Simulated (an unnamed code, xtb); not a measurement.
One start relaxed at several levels (xtb for GFN2-xTB, else the unnamed code in def2-TZVP; the unnamed code runs restricted): CH6F2Si2 (intended: SMILES FC[SiH2][SiH2]F), torsions set: F1-C2-Si3-Si4 = 60 deg, C2-Si3-Si4-F5 = 120 deg.

```xyz
11

F     -0.2748    -0.0666     2.2378
C     -0.9700     0.5914     1.2419
Si     0.1377     0.8206    -0.2426
Si     0.7971    -1.1786    -0.9868
F      0.2811    -1.3810    -2.5792
H     -1.2993     1.5833     1.6137
H     -1.8572    -0.0082     0.9516
H      1.3150     1.6132     0.1413
H     -0.6027     1.5184    -1.3041
H      0.2091    -2.2297    -0.1433
H      2.2639    -1.2629    -0.9303
```
Charge 0, spin multiplicity 1.

Bonds are judged by distance (1.2 times the sum of covalent radii, 1.32 for bridging hydrogen, 1.5 where pieces are held stiffly; atoms across a flat four-ring of two O, N, S or halogen bridges, and doubly bridged s-block atoms, are not joined).

| level | first stationary point | lowering from it (kcal/mol) | final structure | point group | C–F bonds (Å) | C–Si bonds (Å) | F–Si bonds (Å) | lowest mode (cm⁻¹) | rough cost (core-s, shared machine) |
|---|---|---|---|---|---|---|---|---|---|
| GFN2-xTB | minimum | 0.0 | same bonds | C1 | 1.385 | 1.921 | 1.617 | 30 | - |
| PBE | minimum | 0.0 | same bonds | C1 | 1.413 | 1.915 | 1.627 | 38 | 300 |
| B3LYP (VWN5) | minimum | 0.0 | same bonds | C1 | 1.409 | 1.909 | 1.615 | 40 | 600 |

PBE: Another start of this set ends 0.24 kcal/mol lower at this level (same bonds; that end against this one: another conformation, C–Si–Si–F torsions 58° against 170°; C1).
B3LYP (VWN5): Another start of this set ends 0.19 kcal/mol lower at this level (same bonds; that end against this one: another conformation, C–Si–Si–F torsions 58° against 169°; C1).
